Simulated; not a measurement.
A set of 12 reactions (ligand exchange), with CCSD(T)/CBS values in kJ/mol:

| reaction | ΔE |
| --- | --- |
| `C[SiH](F)[SiH2]N` + `[NH2][InH2]` → `N[SiH2][NH][InH2]` + `C[SiH2]F` | -119.8 |
| `[SiH3]O[SiH](Br)O[SiH3]` + `OC(S)S` → `OC(S)S[SiH3]` + `O[SiH](Br)O[SiH3]` | 46.1 |
| `CB(C)[SiH2]Cl` + `N[SiH2]N` → `N[SiH2]N[SiH2]Cl` + `CBC` | -88.6 |
| `FBOC(F)(F)F` + `N=C=O` → `O=C=NBF` + `OC(F)(F)F` | 14.5 |
| `CO[SiH2][AlH][CH3]` + `S[SiH2]Cl` → `CO[SiH2]S[SiH2]Cl` + `[CH3][AlH2]` | -82.4 |
| `B[SiH](Cl)BN` + `BNCC` → `BN(B)CC` + `NB[SiH2]Cl` | -108.5 |
| `[AlH2][I]` + `OCS[SiH3]` → `[AlH2][O]CS[SiH3]` + HI | -0.5 |
| `NBC(N)S` + NH₃ → `NBN` + `NCS` | -87.4 |
| `O[SiH](Cl)C1=CN1` + `O[SiH](O)O` → `O[SiH](O)O[SiH](O)Cl` + `C1=CN1` | -98.5 |
| `C[SiH2]CCCl` + `[NH2][SnH3]` → `C[SiH2][NH][SnH3]` + `CCCl` | -72.5 |
| `[SiH3][Sn]([Cl])([Cl])[Cl]` + `N=[CH][SnH3]` → `[SiH3]/N=[CH]\[SnH3]` + `[Cl][SnH]([Cl])[Cl]` | 13.0 |
| `[SiH3]O[SiH](Br)O[SiH3]` + `OC(F)(F)F` → `FC(F)(F)O[SiH3]` + `O[SiH](Br)O[SiH3]` | 21.4 |

Calculated with an electronic-structure code (gas phase, PBE0-D4/def2-TZVP geometries, no zero-point term in ΔE). CBS: MP2 limit from def2 TZ/QZ plus the TZ coupled-cluster correction, frozen cores. This one scheme is used for every species. Functionals use def2-TZVPP. B3LYP here is the variant with VWN-RPA as its local correlation; programs differ in this. def2 core potentials past Kr. For Br, I, In, Sn outer-core shells are correlated without core-valence functions, which leaves a few kJ/mol of doubt a bond. Scalar relativity is left out up to krypton. One conformer a species, not always the lowest. Close contacts that the SMILES don't draw, and that count in the energies: In···N 2.39 Å in `N[SiH2][NH][InH2]`; S···Al 2.50 Å in `[AlH2][O]CS[SiH3]`.

Q: Give the mean, mean absolute and largest difference (level minus CCSD(T)/CBS, kJ/mol) for: PBE-D4, r2SCAN-D4, B3LYP-D4, B2PLYP, PBE0, B3LYP, HF/def2-TZVPP, SCS-MP2/def2-TZVPP, CCSD/def2-TZVPP, CCSD(T)/def2-TZVPP, HF/def2-QZVPP, MP2/def2-QZVPP, MP2/CBS(def2), CCSD/CBS(def2). (Best estimate.)

A: Computed: 
```csv
level,mean,mean absolute,largest
PBE-D4,7.4,12.4,33.4
r2SCAN-D4,1.4,5.0,12.2
B3LYP-D4,1.3,3.7,19.0
B2PLYP,0.3,3.6,10.7
PBE0,5.4,9.8,23.8
B3LYP,3.3,6.7,23.0
HF/def2-TZVPP,-2.8,10.8,22.4
SCS-MP2/def2-TZVPP,-2.9,4.1,-9.1
CCSD/def2-TZVPP,0.2,2.3,5.5
CCSD(T)/def2-TZVPP,0.1,1.8,-5.8
HF/def2-QZVPP,-3.3,11.4,22.4
MP2/def2-QZVPP,-3.5,4.1,-12.3
MP2/CBS(def2),-3.4,4.5,-13.7
CCSD/CBS(def2),0.0,1.9,4.5
```

The largest T1 diagnostic in the set is 0.018, for `N=C=O` (customary mark 0.02).

CCSD(T)/CBS is a level of theory with its own doubt, and the functionals carry their triple-zeta basis error, so these figures describe this set and don't rank the functionals.

Wall times of runs on species here (2 to 14 atoms): PBE-D4/def2-TZVPP single point (45 runs), 0.4 to 10 s each on 2 to 4 threads, plus one NVIDIA H100 GPU for 3 of the runs; r2SCAN-D4/def2-TZVPP single point (45 runs), 0.8 to 9 s each on 2 to 4 threads, plus one NVIDIA H100 GPU for 3 of the runs; MP2/def2-QZVPP single point (38 runs), 4.4 to 40 s each on 2 to 4 threads, plus one NVIDIA H100 GPU for 3 of the runs; PBE0-D4/def2-TZVP vibrational analysis (33 runs), 3.6 s to 5.3 min each on 2 to 4 threads. They ran on various AMD EPYC, Arm Neoverse and Intel Xeon processors (where recorded). Some hosts and some GPUs were shared, and the program was a development build.
